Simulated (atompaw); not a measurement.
## Lr: PAW (atompaw) pseudisation with LDA (PW92), scalar-relativistic reference atom.

- Element: Lr (Z = 103)
- Generator: atompaw 4.2.0.5
- Type: PAW
- Functional: LDA (PW92)
- Relativity: scalar-relativistic
- Frozen core: [Xe] 4f14 5d10
- Valence charge: 25
- Reference configuration: 5f13 6s2 6p6 6d1 7s2 7p1
- Partial waves: 6s (bound): rc 1.90 bohr; 7s (bound): rc 3.00 bohr; 6p (bound): rc 1.65 bohr; 7p (bound): rc 3.00 bohr; 6d (bound): rc 3.00 bohr; 6d channel at 0.45 Ry: rc 3.00 bohr; 5f (bound): rc 1.20 bohr; 5f channel at 3.6 Ry: rc 1.20 bohr
- Local potential: troulliermartins scheme with l = 4 at 1 Ry, radius 2.60 bohr
- Core correction: smooth core density matched at 2.80 bohr
- Augmentation charge: sinc compensation charge, radius 2.20 bohr; PAW radius 3.00 bohr; waves and projectors: custom rrkj gramschmidtortho

Poles of the logarithmic derivatives, all-electron (AE) and pseudo (PS). s: poles at -5.7, 1.1 (AE) and -5.7, 0.9, 4.6 (PS) Ry. p: poles at -2.6, 2.9 (AE) and -2.6, 2.6 (PS) Ry. d: poles at 0.3 (AE) and 0.3 (PS) Ry. f: poles at -1.4, 3.2 (AE) and -1.4, 3.2, 4.0 (PS) Ry. Test radius 3.02 bohr.

* Cutoffs needed: 140 Ry and 230 Ry (the cutoffs (Ry, on a coarse ladder) from which the occupation-weighted sum of valence levels, in a spherical-Bessel basis at the reference potential, stays within 10 and 1 mRy of its value at 400 Ry)
* Ghost test: no extra level below or beside the all-electron valence levels (s, p, d, f tested) (spherical-Bessel basis up to 400 Ry, 20 bohr box)
* Lowest eigenvalue of the overlap operator: 0.24 (f channel)
* Overlap eigenvalues printed by atompaw (projector basis): 0.0426, 0.149, 0.3, 0.378, 2.89, 5.67, 16.5, 109
* Share of each valence orbital outside the PAW sphere: 6s 0 %, 7s 50 %, 6p 1 %, 7p 88 %, 6d 28 %, 5f 0 %

Timing: the atompaw run behind this took 30 s (wall time) on one thread (processor not recorded).
